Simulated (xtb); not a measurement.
xtb input (GFN-FF):

```bash
xtb mol.xyz --gfnff --opt tight --chrg 1 --uhf 0
```
mol.xyz:
```
2

Ba    -0.00000000    -0.00000000    -0.28999881
F      0.00000000     0.00000000     1.80443702
```

End of the output:

```
         :::::::::::::::::::::::::::::::::::::::::::::::::::::
         ::                     SUMMARY                     ::
         :::::::::::::::::::::::::::::::::::::::::::::::::::::
         :: total energy               1.238130924895 Eh    ::
         :: gradient norm              0.000141497862 Eh/a0 ::
         ::.................................................::
         :: bond energy               -0.061272301163 Eh    ::
         :: angle energy               0.000000000000 Eh    ::
         :: torsion energy             0.000000000000 Eh    ::
         :: repulsion energy           0.000013164617 Eh    ::
         :: electrostat energy         1.299657298281 Eh    ::
         :: dispersion energy         -0.000267236840 Eh    ::
         :: HB energy                  0.000000000000 Eh    ::
         :: XB energy                  0.000000000000 Eh    ::
         :: bonded atm energy          0.000000000000 Eh    ::
         :: external energy            0.000000000000 Eh    ::
         :: add. restraining           0.000000000000 Eh    ::
         :: total charge               1.000000000000 e     ::
         :::::::::::::::::::::::::::::::::::::::::::::::::::::

           -------------------------------------------------
          |                Property Printout                |
           -------------------------------------------------

molecular dipole:
                 x           y           z       tot (Debye)
 q only:        0.000       0.000      -0.063       0.161
           -------------------------------------------------
          |                Geometry Summary                 |
           -------------------------------------------------

      molecular mass/u    :      156.3252948
   center of mass at/Å    :        0.0000000       0.0000000      -0.2233631
  moments of inertia/u·Å² :        0.0000000E+00   0.1120344E+03   0.1120344E+03
rotational constants/cm⁻¹ :             Infinity   0.1504683E+00   0.1504683E+00

optimized geometry written to: xtbopt.xyz

           -------------------------------------------------
          | TOTAL ENERGY                1.238130924895 Eh   |
          | GRADIENT NORM               0.000141497862 Eh/α |
           -------------------------------------------------
########################################################################
[WARNING] Runtime exception occurred
-1- gfnff_setup: Could not read topology file.
########################################################################

------------------------------------------------------------------------
------------------------------------------------------------------------
 total:
 SCF:
 ANC optimizer:
```
